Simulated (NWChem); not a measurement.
Species: AlH5SO; SMILES of its parts S.[OH][AlH2]

```xyz
8

Al     0.7468    -0.8839    -0.0310
H      1.1405    -1.1441    -1.5550
H      1.8306    -0.7947     1.1315
O     -0.8674    -1.2807     0.4738
H     -1.4498    -1.8317    -0.0520
S      0.1295     1.6723    -0.0551
H     -1.0699     1.1806     0.3403
H      0.5330     1.8950     1.2153
```
Atoms are numbered in this order, from 1.

Level: PBE0/def2-SVP (NWChem), optimised geometry, unscaled harmonic frequencies. 

Task: List the harmonic frequencies with IR intensities, and the thermochemistry.

Result: 
| frequency (cm⁻¹) | IR intensity (km/mol) |
|---|---|
| 92 | 29.1 |
| 115 | 15.7 |
| 195 | 20.4 |
| 264 | 83.5 |
| 341 | 20.3 |
| 380 | 45.4 |
| 485 | 69.1 |
| 530 | 38.8 |
| 657 | 208.0 |
| 698 | 417.6 |
| 762 | 67.3 |
| 828 | 200.3 |
| 1188 | 0.0 |
| 1908 | 238.3 |
| 1922 | 184.4 |
| 2688 | 23.0 |
| 2728 | 10.0 |
| 3974 | 80.0 |

```yaml
zero_point_energy: 28.2 kcal/mol
thermal correction to the enthalpy at 298.15 K (with zero-point energy): 33.1 kcal/mol
heat capacity Cv: 22.3 cal/(mol K)
entropy at 298.15 K and 1 atm (symmetry number 1): 79.8 cal/(mol K)
dipole_moment: 2.60 D
```

Rigid rotor and harmonic oscillator; modes under 100 cm⁻¹ make the entropy uncertain.
